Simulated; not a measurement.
```yaml
crystal:
  periodic: [false, false, false]
  atoms:
    - {symbol: O, position_ang: [-2.086871, 1.161809, -0.715011]}
    - {symbol: Sn, position_ang: [-0.593293, 0.969163, 0.366528]}
    - {symbol: C, position_ang: [1.095267, -0.072090, -0.548116]}
    - {symbol: Si, position_ang: [0.417490, -1.093061, 0.574684]}
    - {symbol: H, position_ang: [-2.638622, 0.578024, -0.441970]}
    - {symbol: H, position_ang: [0.246120, 2.546622, 0.844895]}
    - {symbol: H, position_ang: [1.939186, 0.095884, -0.603364]}
    - {symbol: H, position_ang: [0.683926, -0.383617, -1.840414]}
    - {symbol: H, position_ang: [-0.279870, -2.547107, 0.716063]}
    - {symbol: H, position_ang: [1.528559, -1.406253, 1.810781]}
basis:
  gaussian: {orbitals: x2c-TZVPPall}
total_charge: 1
magnetization: {spin_polarized: true, initial_magnetization: 1}
hamiltonian: {xc: {name: B97M-V}}
relax: {f_tol: 0.001, max_steps: 1}
```

```sh
$ dft run in.yaml --threads 4 --pin off --events-out ev --progress --plain --max-ram 10444MiB
```

How does the program answer? (Best estimate.)

Computed: No converged result was reached.
```
Functional definition: B97M-V
1555 factors; their error is unknown
mean field evaluation 1: about -179079.8053 eV, gradient 8.4e1 eV
mean field evaluation 2: about -178910.0182 eV, gradient 1.7e2 eV
mean field evaluation 4: about -179102.9325 eV, gradient 3.6e1 eV
mean field evaluation 8: about -179109.1901 eV, gradient 5.0e-1 eV
mean field evaluation 16: about -179109.1665 eV, gradient 8.7e-3 eV
mean field -179109.16647287 eV, -6582.1404633245 hartree, gradient 6.9e-5 eV, S^2 0.755243; 2 other end points of the search recorded, 0 dependent functions left out
reference -179109.16653675 eV, -6582.1404656720 hartree; 42, 41 occupied and 206, 207 virtual orbitals, 1555 factors
relax step   1: F+E_penalty+E_count = -179109.16647287 eV  Δ(F+E_penalty+E_count) = +0.000e0 eV  max|allowed force component| = 1.463e1 eV/Å  Δτ_max = 0.0000 Å  (70 SCF iters, accepted)
Error: geometry relaxation did not converge after 1 steps: max|allowed force component| = 1.46e1 eV/Å (threshold 1.0e-3). Raise `relax.max_steps` over both its present limit and 1, loosen `relax.f_tol`, or start from a geometry closer to equilibrium. Where this run's directory can be resumed (`checkpoint.write`), a resume goes on for up to `relax.max_steps` more
```

The run that failed lasted 26 s of wall time on 4 threads of Arm Neoverse V1. The host was shared, so the time is rough. The program was a development build.
